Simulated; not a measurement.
Values are calculated unless marked as measured or tabulated.
Ac, configuration [Rn] 6d0.75 7s2 7d0.25 (fractional occupations, a model configuration).

Code: a radial shooting solver on a logarithmic mesh with Libxc functionals. Model: Dirac Kohn-Sham, OLYP, spin-unpolarised, spherical densities, point nucleus; open shells fill j = l - 1/2 first.

Energy parts (hartree):
part                       energy
total                 -25794.5312
kinetic                31111.6408
electron-nucleus      -66139.9196
Hartree                 9692.9741
exchange-correlation    -459.2265

Orbitals (lengths in bohr, moments of r in powers of bohr):
orbital  occ.  eigenvalue (hartree)    <1/r>
1s1/2       2             -3927.888    116.0
2s1/2       2             -724.6889    29.11
2p1/2       2             -697.9005    29.01
2p3/2       4             -578.4438    21.93
3s1/2       2             -180.7718    10.62
3p1/2       2             -168.6498    10.52
3p3/2       4             -141.3625    8.650
3d3/2       4             -122.0207    8.555
3d5/2       6             -116.3877    8.166
4s1/2       2             -44.95547    4.543
4p1/2       2             -39.55988    4.430
4p3/2       4             -32.56138    3.786
4d3/2       4             -23.92148    3.603
4d5/2       6             -22.62305    3.467
4f5/2       6             -11.28772    3.184
4f7/2       8             -10.96012    3.133
5s1/2       2              -9.67907    1.985
5p1/2       2              -7.64857    1.871
5p3/2       4              -6.07464    1.636
5d3/2       4              -3.12133    1.406
5d5/2       6              -2.89300    1.356
6s1/2       2              -1.52669   0.8272
6p1/2       2              -0.96311   0.7268
6p3/2       4              -0.71334   0.6324
7s1/2       2              -0.16118   0.2940
6d3/2    0.75              -0.11495   0.3907
6d5/2       0              -0.09963   0.3688
7p1/2       0              -0.07184   0.2155
7p3/2       0              -0.05467   0.1810
7d3/2    0.25              -0.00783  0.06875
7d5/2       0              -0.00747  0.06517

The highest occupied level is 7d3/2 at -0.213 eV. The configuration is held as typed, so some empty levels lie below it. Summed over all electrons, <r^2> = 214.5 bohr^2, which gives a Langevin (diamagnetic) susceptibility term of -170 x 10^-6 cm^3/mol. The density falls to 0.001 e/bohr^3 at r = 5.41 bohr.

The calculation behind this needed 0.24 s of wall time on one thread (processor not recorded).
